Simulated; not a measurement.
Program: an electronic-structure code.

The input (input.yaml):

```yaml
crystal:
  periodic: [false, false, false]
  atoms:
    - { symbol: "N", position_ang: [1.357021, -0.100352, 1.016277] }
    - { symbol: C, position_ang: [0.780501, -0.622068, -0.223297] }
    - { symbol: "N", position_ang: [1.769514, -0.762238, -1.311571] }
    - { symbol: Si, position_ang: [-0.597181, 0.634234, -0.706423] }
    - { symbol: Si, position_ang: [-2.232441, 0.678874, 0.97871] }
    - { symbol: F, position_ang: [-1.817223, 1.673353, 2.206752] }
    - { symbol: H, position_ang: [1.985456, -0.793212, 1.444] }
    - { symbol: H, position_ang: [1.939923, 0.714873, 0.786291] }
    - { symbol: H, position_ang: [0.276553, -1.575824, 0.05658] }
    - { symbol: H, position_ang: [1.297099, -1.055033, -2.177842] }
    - { symbol: H, position_ang: [2.421574, -1.527474, -1.080652] }
    - { symbol: H, position_ang: [0.023658, 1.989734, -0.898355] }
    - { symbol: H, position_ang: [-1.237004, 0.240046, -2.017001] }
    - { symbol: H, position_ang: [-2.440949, -0.706679, 1.528284] }
    - { symbol: H, position_ang: [-3.548402, 1.160966, 0.427648] }
basis:
  gaussian: { orbitals: "6-31G*" }
hamiltonian:
  xc: pbe
neb:
  order_check: false
  images: 7
  f_tol: 0.05
  max_iterations: 8
  final_atoms:
    - { symbol: "N", position_ang: [1.35124885, -0.43020095, 1.04807813] }
    - { symbol: C, position_ang: [0.65832544, -0.5411378, -0.19581581] }
    - { symbol: "N", position_ang: [1.68376233, -0.96841973, -1.24030357] }
    - { symbol: Si, position_ang: [-0.68427764, 0.55037588, -0.77342609] }
    - { symbol: Si, position_ang: [-2.11956521, 0.75355667, 1.06763322] }
    - { symbol: F, position_ang: [-1.49456543, 1.75170922, 2.21591251] }
    - { symbol: H, position_ang: [0.9306316, -0.98306654, 1.80089814] }
    - { symbol: H, position_ang: [1.5367981, 0.51409702, 1.40877795] }
    - { symbol: H, position_ang: [2.39639411, -0.26328401, -1.57249523] }
    - { symbol: H, position_ang: [1.20977229, -1.32738027, -2.08493822] }
    - { symbol: H, position_ang: [2.24133599, -1.73673931, -0.827985] }
    - { symbol: H, position_ang: [-0.46399301, 1.98198195, -1.29699418] }
    - { symbol: H, position_ang: [-1.44516296, -0.08024337, -1.92790795] }
    - { symbol: H, position_ang: [-2.35448935, -0.58260753, 1.72435835] }
    - { symbol: H, position_ang: [-3.46811611, 1.3105588, 0.68360876] }
  initial_path: idpp
  relax_end_points: true
```

Run as:

```bash
$ dft run input.yaml --threads 2 --pin off --max-ram 3072MiB --backend cpu --events-out ev --progress --plain --runs-dir out
```

**Question.** What does the program answer?

**Answer.** The input was rejected before any iteration.

```
Error: invalid value for `basis.gaussian`: such a run doesn't read neb.relax_end_points; remove what it names
```

The PBE/6-31G* path search behind this (15 atoms in its input) lasted 0.02 s of wall time on 2 threads of Intel Xeon Platinum 8488C (Sapphire Rapids). The host was shared, so the time is rough. The program was a development build.
